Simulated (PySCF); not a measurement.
PySCF input (TPSSh/def2-TZVPD):

```python
from pyscf import gto, scf, dft

mol = gto.M(
    atom='''
    In    0.00159931    0.17590734   -0.07020517
    F    -1.01139460   -1.50660082    0.36526912
    F     0.01735285    1.90863551   -0.76174243
    F     0.98533441   -1.35975244    0.77870148
    ''',
    basis='def2-tzvpd',
    ecp='def2-tzvp',
    charge=1,
    spin=1,
    verbose=4,
)

mf = dft.UKS(mol, xc='tpssh').density_fit(auxbasis='def2-universal-jkfit')
mf.grids.level = 3
mf.conv_tol = 1e-9
mf.max_cycle = 100
mf.max_memory = 1500
mf.kernel()
if not mf.converged:
    mf = mf.newton()
    mf.kernel(mf.make_rdm1())
for _ in range(2):
    mo, _, stable, _ = mf.stability(return_status=True)
    if stable:
        break
    mf.kernel(mf.make_rdm1(mo, mf.mo_occ))
mf.analyze()
```

Output:

```
ECP def2-tzvp not found for  F
PySCF version 2.14.0

[INPUT] verbose = 4
[INPUT] num. atoms = 4
[INPUT] num. electrons = 47
[INPUT] charge = 1
[INPUT] spin (= nelec alpha-beta = 2S) = 1
[INPUT] symmetry False subgroup None
[INPUT] Mole.unit = angstrom
[INPUT] Symbol           X                Y                Z      unit          X                Y                Z       unit  Magmom
[INPUT]  1 In     0.001599310000   0.175907340000  -0.070205170000 AA    0.003022257888   0.332416695901  -0.132668543829 Bohr   0.0
[INPUT]  2 F     -1.011394600000  -1.506600820000   0.365269120000 AA   -1.911258797864  -2.847062928845   0.690258598561 Bohr   0.0
[INPUT]  3 F      0.017352850000   1.908635510000  -0.761742430000 AA    0.032792133981   3.606798385520  -1.439484570161 Bohr   0.0
[INPUT]  4 F      0.985334410000  -1.359752440000   0.778701480000 AA    1.862012176010  -2.569559708809   1.471532529993 Bohr   0.0

nuclear repulsion = 196.928021945667
number of shells = 60
number of NR pGTOs = 262
number of NR cGTOs = 176
basis = def2-tzvpd
ecp = def2-tzvp

******** <class 'pyscf.df.df_jk.DFUKS'> ********
method = DFUKS
initial guess = minao
damping factor = 0
level_shift factor = 0
DIIS = <class 'pyscf.scf.diis.CDIIS'>
diis_start_cycle = 1
diis_space = 8
diis_damp = 0
SCF conv_tol = 1e-09
SCF conv_tol_grad = None
SCF max_cycles = 100
direct_scf = False
number electrons alpha = 24  beta = 23
XC library pyscf.dft.libxc version 7.1.2
    S. Lehtola, C. Steigemann, M. J. T. Oliveira, and M. A. L. Marques,  SoftwareX 7, 1–5 (2018)
XC functionals = tpssh
    V. N. Staroverov, G. E. Scuseria, J. Tao, and J. P. Perdew,  J. Chem. Phys. 119, 12129 (2003)
radial grids:
    Treutler-Ahlrichs [JCP 102, 346 (1995); DOI:10.1063/1.469408] (M4) radial grids

becke partition: Becke, JCP 88, 2547 (1988); DOI:10.1063/1.454033
pruning grids: <function nwchem_prune>
grids dens level: 3
symmetrized grids: False
atomic radii adjust function: <function treutler_atomic_radii_adjust>
small_rho_cutoff = 0
Set gradient conv threshold to 3.16228e-05
tot grids = 64664
******** <class 'pyscf.df.df.DF'> ********
auxbasis = def2-universal-jkfit
init E= -457.007651343138
  alpha nocc = 24  HOMO = -0.703966322923982  LUMO = -0.628699377113339
  beta  nocc = 23  HOMO = -0.745149916714151  LUMO = -0.703966322923979

WARN: HOMO -0.703966322923982 >= LUMO -0.703966322923979

[...]
  beta  nocc = 23  HOMO = -0.615994465351456  LUMO = -0.514093410237265
  HOMO = -0.615994465351  LUMO = -0.514093410237  gap/eV = 2.77287
Extra cycle  E= -489.338202778981  delta_E= 1.08e-10  |g|= 2.79e-05  |ddm|= 3.84e-05
converged SCF energy = -489.338202778981  <S^2> = 0.75695639  2S+1 = 2.0069443
uhf_internal: lowest eigs of H = [0.09048811 0.11617329 0.1964205 ]
<class 'pyscf.df.df_jk.DFUKS'> wavefunction is stable in the internal stability analysis
**** SCF Summaries ****
Total Energy =                        -489.338202778980985
Nuclear Repulsion Energy =             196.928021945666615
One-electron Energy =                -1133.483854680343256
Two-electron Energy =                  447.217629955695656
Two-electron Coulomb Energy =          494.971905824363262
DFT Exchange-Correlation Energy =      -47.754275868667577
HOMO-LUMO gap [eV] =                     2.772868946557529
**** MO energy ****
                             alpha | beta                alpha | beta
MO #1   energy= -24.9052831231697  | -24.8866369343435  occ= 1 | 1
MO #2   energy= -24.9052789481462  | -24.886630903072   occ= 1 | 1
MO #3   energy= -24.835252352165   | -24.8354238665004  occ= 1 | 1
MO #4   energy= -4.93838322067483  | -4.93842580279689  occ= 1 | 1
MO #5   energy= -3.35984441434048  | -3.35989786825881  occ= 1 | 1
MO #6   energy= -3.35517055883537  | -3.35517440994846  occ= 1 | 1
MO #7   energy= -3.34663301118461  | -3.34668098594689  occ= 1 | 1
MO #8   energy= -1.44836731895231  | -1.40618231553508  occ= 1 | 1
MO #9   energy= -1.40847519640823  | -1.37416151833059  occ= 1 | 1
MO #10  energy= -1.37462022261544  | -1.36416711919018  occ= 1 | 1
MO #11  energy= -1.06704100610361  | -1.06715575536207  occ= 1 | 1
MO #12  energy= -1.0669579602145   | -1.06708882628835  occ= 1 | 1
MO #13  energy= -1.06305928239758  | -1.06337339106897  occ= 1 | 1
MO #14  energy= -1.05842088290435  | -1.05692378935784  occ= 1 | 1
MO #15  energy= -1.05252775782795  | -1.05148498404351  occ= 1 | 1
MO #16  energy= -0.771253779800876 | -0.731319910641592 occ= 1 | 1
MO #17  energy= -0.726509204926266 | -0.672998265774197 occ= 1 | 1
MO #18  energy= -0.68208430648805  | -0.669435314379418 occ= 1 | 1
MO #19  energy= -0.673930001006376 | -0.659874679545674 occ= 1 | 1
MO #20  energy= -0.668417752905895 | -0.649325450278991 occ= 1 | 1
MO #21  energy= -0.661130449084829 | -0.63686645545254  occ= 1 | 1
MO #22  energy= -0.651080821263177 | -0.620513163983837 occ= 1 | 1
MO #23  energy= -0.620690650977024 | -0.615994465351456 occ= 1 | 1
MO #24  energy= -0.617167431985909 | -0.514093410237265 occ= 1 | 0
MO #25  energy= -0.400933086533392 | -0.396927996269689 occ= 0 | 0
MO #26  energy= -0.289355357983816 | -0.289630235763262 occ= 0 | 0
MO #27  energy= -0.256378051735421 | -0.254520894818302 occ= 0 | 0
MO #28  energy= -0.142130896165373 | -0.140384307143695 occ= 0 | 0
MO #29  energy= -0.127299897947649 | -0.126288077141091 occ= 0 | 0
MO #30  energy= -0.0913762645476162 | -0.0911568082638364 occ= 0 | 0
MO #31  energy= -0.0910257779054596 | -0.0895509263436468 occ= 0 | 0
MO #32  energy= -0.0777451412893778 | -0.0781815139809416 occ= 0 | 0
MO #33  energy= -0.0768066471901101 | -0.0741073439787868 occ= 0 | 0
MO #34  energy= -0.0707622797120253 | -0.0707663689912385 occ= 0 | 0
MO #35  energy= -0.0629902215182922 | -0.0622066315284187 occ= 0 | 0
MO #36  energy= -0.060798999799091 | -0.0604435191388949 occ= 0 | 0
MO #37  energy= -0.024737363532136 | -0.0236125287314657 occ= 0 | 0
MO #38  energy= 0.0127061491674685 | 0.0134684925328549 occ= 0 | 0
MO #39  energy= 0.0203607058598976 | 0.0243493364425153 occ= 0 | 0
MO #40  energy= 0.0273824786139375 | 0.0274867547515027 occ= 0 | 0
MO #41  energy= 0.0280259815041763 | 0.0288181029698739 occ= 0 | 0
MO #42  energy= 0.0330451897206359 | 0.0335175741933446 occ= 0 | 0
MO #43  energy= 0.0468468423120456 | 0.0467023007470711 occ= 0 | 0
MO #44  energy= 0.0478278328904758 | 0.0479607948823913 occ= 0 | 0
MO #45  energy= 0.0493630170920166 | 0.0519606480810731 occ= 0 | 0
MO #46  energy= 0.0518168909196212 | 0.0535618236619231 occ= 0 | 0
MO #47  energy= 0.0530873205478451 | 0.0543349827603713 occ= 0 | 0
MO #48  energy= 0.0789751080286481 | 0.0794157244542635 occ= 0 | 0
MO #49  energy= 0.0795685620769646 | 0.0804240329155612 occ= 0 | 0
MO #50  energy= 0.112975729848573  | 0.11271501618927   occ= 0 | 0
MO #51  energy= 0.125984134049318  | 0.127726506184496  occ= 0 | 0
MO #52  energy= 0.143889587149927  | 0.145129344915945  occ= 0 | 0
MO #53  energy= 0.154448949278694  | 0.156092970036382  occ= 0 | 0
MO #54  energy= 0.206656026018661  | 0.208588931176987  occ= 0 | 0
MO #55  energy= 0.226367749642821  | 0.227990366624311  occ= 0 | 0
MO #56  energy= 0.237396787000535  | 0.238861178446421  occ= 0 | 0
MO #57  energy= 0.256032941411238  | 0.256019555992408  occ= 0 | 0
MO #58  energy= 0.270371231394034  | 0.270261567578906  occ= 0 | 0
MO #59  energy= 0.295955162562181  | 0.296977809696328  occ= 0 | 0
MO #60  energy= 0.313284467231635  | 0.315563707881021  occ= 0 | 0
MO #61  energy= 0.343543248199045  | 0.345764979900111  occ= 0 | 0
MO #62  energy= 0.346966755479386  | 0.349974152261213  occ= 0 | 0
MO #63  energy= 0.405337515288724  | 0.40552753794531   occ= 0 | 0
MO #64  energy= 0.406205596237588  | 0.411208040755118  occ= 0 | 0
MO #65  energy= 0.446050499156816  | 0.45001091701066   occ= 0 | 0
MO #66  energy= 0.449146676569984  | 0.4500220539602    occ= 0 | 0
MO #67  energy= 0.457971525491774  | 0.466627506097597  occ= 0 | 0
MO #68  energy= 0.458652443367427  | 0.467353571158238  occ= 0 | 0
MO #69  energy= 0.470009566951596  | 0.474959576051681  occ= 0 | 0
MO #70  energy= 0.482034659824359  | 0.482278336315839  occ= 0 | 0
MO #71  energy= 0.512812572595692  | 0.515730885517733  occ= 0 | 0
MO #72  energy= 0.513845302703853  | 0.526013331469618  occ= 0 | 0
MO #73  energy= 0.529613515698481  | 0.530114581480961  occ= 0 | 0
MO #74  energy= 0.537479341527756  | 0.53849068840495   occ= 0 | 0
MO #75  energy= 0.558270369040706  | 0.559667509548095  occ= 0 | 0
MO #76  energy= 0.575143265465142  | 0.577548230076617  occ= 0 | 0
MO #77  energy= 0.60938085167393   | 0.61226914774486   occ= 0 | 0
MO #78  energy= 0.627112755993841  | 0.627605638469187  occ= 0 | 0
MO #79  energy= 0.631200506207297  | 0.63415329226067   occ= 0 | 0
MO #80  energy= 0.697167985780328  | 0.699291542406983  occ= 0 | 0
MO #81  energy= 0.703072983256934  | 0.704031989185177  occ= 0 | 0
MO #82  energy= 0.704022306156156  | 0.705028605907072  occ= 0 | 0
MO #83  energy= 0.738037269675341  | 0.742974159559197  occ= 0 | 0
MO #84  energy= 0.739739780638707  | 0.744975471736267  occ= 0 | 0
MO #85  energy= 0.81011989841616   | 0.81215860454352   occ= 0 | 0
MO #86  energy= 0.83495886407261   | 0.834486129019479  occ= 0 | 0
MO #87  energy= 0.856894879340933  | 0.863677343645122  occ= 0 | 0
MO #88  energy= 0.874358355505505  | 0.874904537230794  occ= 0 | 0
MO #89  energy= 0.874690758647384  | 0.884956024454284  occ= 0 | 0
MO #90  energy= 0.898072029362375  | 0.900062848109765  occ= 0 | 0
MO #91  energy= 0.915017697374467  | 0.920186200723332  occ= 0 | 0
MO #92  energy= 0.973005510813617  | 0.972873312839787  occ= 0 | 0
MO #93  energy= 0.976414604403979  | 0.981588636550719  occ= 0 | 0
MO #94  energy= 1.06647024220723   | 1.06928859394498   occ= 0 | 0
MO #95  energy= 1.14025860095802   | 1.15105527448558   occ= 0 | 0
MO #96  energy= 1.16876835220193   | 1.16964226915709   occ= 0 | 0
MO #97  energy= 1.32230964756546   | 1.33099533923439   occ= 0 | 0
MO #98  energy= 1.85482321650208   | 1.85465952981073   occ= 0 | 0
MO #99  energy= 1.86840711102625   | 1.86884542625045   occ= 0 | 0
MO #100 energy= 1.87647862739739   | 1.89253513835026   occ= 0 | 0
MO #101 energy= 1.91880978241737   | 1.92424548106918   occ= 0 | 0
MO #102 energy= 1.94014224860691   | 1.94182927053705   occ= 0 | 0
MO #103 energy= 1.95536060894627   | 1.97686466863118   occ= 0 | 0
MO #104 energy= 1.9832444295481    | 1.99891100130107   occ= 0 | 0
```
